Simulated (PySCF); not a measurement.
## From computed data to an observable: oscillator strength and radiative lifetime

Al2(mu-Me)2(Me)4 (C6H18Al2), SMILES [CH3][Al]([CH3])[CH3].[CH3][Al]([CH3])[CH3] (of the two monomers; the molecule is their bridged dimer), neutral, multiplicity 1.

The structure is a stationary point at PBE-D3(BJ)/def2-SVP. The isomer is the one that the SMILES or the coordinates give; other isomers of the formula were not compared.

TDA-LC-ωPBE/def2-SVP in PySCF 2.14.0 puts the first singlet state with f over 0.02 at 8.40 eV (vertical), with the transition dipole (0.000, 0.000, 1.122) in atomic units.

Find the oscillator strength, the wavelength and the radiative lifetime that this transition would have in vacuum if emission retraced absorption.


|μ|² = 1.2589 au, so |μ| = 2.85 D. ΔE = 8.40/27.211 = 0.3087 hartree. f = (2/3) ΔE |μ|² = 0.259 (the program prints 0.259).
λ = 1239.84/8.40 = 148 nm; ν = 67751 cm⁻¹.
Einstein's coefficient A = 0.6670 ν² f s⁻¹ (ν in cm⁻¹) = 7.9e8 s⁻¹, so τ = 1/A = 1.3 ns. This state is S2; the lower singlet has f = 0.010. The figure is the radiative limit of this one transition; relaxation, internal conversion, crossing to triplets and a medium change what is measured.
